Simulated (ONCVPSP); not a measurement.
# PW91 ONCV dataset for antimony, scalar-relativistic all-electron reference.

| Property | Result |
| --- | --- |
| Element | antimony |
| Generator | ONCVPSP 4.0.1 |
| Type | optimised norm-conserving Vanderbilt (ONCV) |
| Functional | PW91 |
| Relativity | scalar-relativistic |
| Frozen core | [Kr] |
| Valence charge | 15 |
| Reference configuration | 4d10 5s2 5p2.5 (charge +0.5) |
| Partial waves | 5s: rc 1.95 bohr, ncon 4, nbas 8, qcut 3.9 1/bohr, 2 projectors, debl 1.5 Ha; 5p: rc 2.40 bohr, ncon 3, nbas 8, qcut 3.9 1/bohr, 2 projectors, debl 2.1 Ha; 4d: rc 1.10 bohr, ncon 3, nbas 6, qcut 9.2 1/bohr, 2 projectors, debl 3.9 Ha; f scattering state at 0.11 Ha: rc 2.05 bohr, ncon 4, nbas 7, qcut 5.6 1/bohr, 2 projectors, debl 1.5 Ha |
| Local potential | polynomial inside 0.80 bohr (lpopt 5, dvloc0 3 Ha) |
| Core correction | Teter function, fcfact 2.25, rcfact 1.4 |

(1) Is a potential produced?

Answers

(1) No. ONCVPSP 4.0.1 stopped with "ERROR pspot: first pseudo wave function has node, program will stop": the optimised pseudo-wave of the first projector has a node, so the radial equation cannot be inverted for a potential. It happened in the s channel.

Time and hardware: the ONCVPSP run behind this lasted 0.19 s of wall time on one thread (processor not recorded).
